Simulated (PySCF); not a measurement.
# `C#[C][GaH]/[CH]=[CH]\[GeH3]`, C₄H₇GaGe

Molfile (atoms numbered from 1):
```
C4H7GaGe
     RDKit          3D

 13 12  0  0  0  0  0  0  0  0999 V2000
    4.0150    1.2424   -0.3671 C   0  0  0  0  0  0  0  0  0  0  0  0
    2.8050    1.1412   -0.2403 C   0  0  0  0  0  0  0  0  0  0  0  0
    0.9006    0.9537   -0.0627 Ga  0  0  0  0  0  3  0  0  0  0  0  0
    0.2620   -0.8916   -0.0211 C   0  0  0  0  0  0  0  0  0  0  0  0
   -1.0015   -1.3529    0.0516 C   0  0  0  0  0  0  0  0  0  0  0  0
   -2.6605   -0.3328    0.0969 Ge  0  0  0  0  0  4  0  0  0  0  0  0
    5.0818    1.3343   -0.4749 H   0  0  0  0  0  0  0  0  0  0  0  0
    0.0350    2.2454    0.0517 H   0  0  0  0  0  0  0  0  0  0  0  0
    1.0582   -1.6513   -0.0465 H   0  0  0  0  0  0  0  0  0  0  0  0
   -1.1502   -2.4438    0.0819 H   0  0  0  0  0  0  0  0  0  0  0  0
   -3.6065   -0.8811   -0.9886 H   0  0  0  0  0  0  0  0  0  0  0  0
   -3.3442   -0.5191    1.4656 H   0  0  0  0  0  0  0  0  0  0  0  0
   -2.4011    1.1603   -0.1509 H   0  0  0  0  0  0  0  0  0  0  0  0
  1  2  3  0
  2  3  1  0
  3  4  1  0
  4  5  2  0
  5  6  1  0
  1  7  1  0
  3  8  1  0
  4  9  1  0
  5 10  1  0
  6 11  1  0
  6 12  1  0
  6 13  1  0
M  END
```

Computed with PySCF, GIAO PBE0/pcSseg-1 magnetisability, rotational g tensor and spin-rotation constants, non-relativistic, gas phase. Geometry: PBE0-D3(BJ)/def2-SVP.

The calculation is non-relativistic, which matters for the atoms heavier than Zn.

(1) Give the nuclear spin-rotation constants along the inertial axes (H = +C I·J) beside the isotropic shieldings.

(2) How do the rotational constants and the g tensor change when H7, H8, H9, H10, H11, H12, H13 are replaced by deuterium?

Results:

(1) Rotational constants 7.2950, 0.5039, 0.4744 GHz. A star marks the isotopologue with that one atom substituted, in its own axes.
```csv
atom,isotope,Caa (kHz),Cbb (kHz),Ccc (kHz),mean (kHz),σ (ppm)
Ga3,69Ga,15.709,0.970,0.843,5.841,1305.2
H7,1H,0.128,-0.052,-0.050,0.009,28.6
H8,1H,-0.462,0.016,-0.036,-0.161,25.5
H9,1H,-0.329,0.038,-0.051,-0.114,23.6
H10,1H,-0.412,0.042,-0.050,-0.140,23.5
H11,1H,-0.238,-0.044,-0.011,-0.098,27.2
H12,1H,-0.386,-0.045,0.000,-0.144,27.1
H13,1H,-0.431,0.005,-0.040,-0.155,26.6
C1,13C*,0.661,0.187,0.183,0.344,74.3
C2,13C*,0.161,0.195,0.188,0.181,85.1
C4,13C*,3.214,0.271,0.063,1.183,17.7
C5,13C*,3.054,0.276,0.064,1.131,19.5
Ge6,73Ge*,-1.823,-0.122,-0.124,-0.690,1581.9
```
For the geometry as given, no vibrational averaging.

(2) Constants 5.7055, 0.4744, 0.4430 GHz; g -0.0782, -0.0061, -0.0028, against -0.1000, -0.0065, -0.0030 before.

A run of the PySCF calculation behind this (13 atoms in its input) took 55 s of wall time on one thread of Arm Neoverse N1, with a peak memory of 0.94 GiB. The host was shared, so the time is rough.
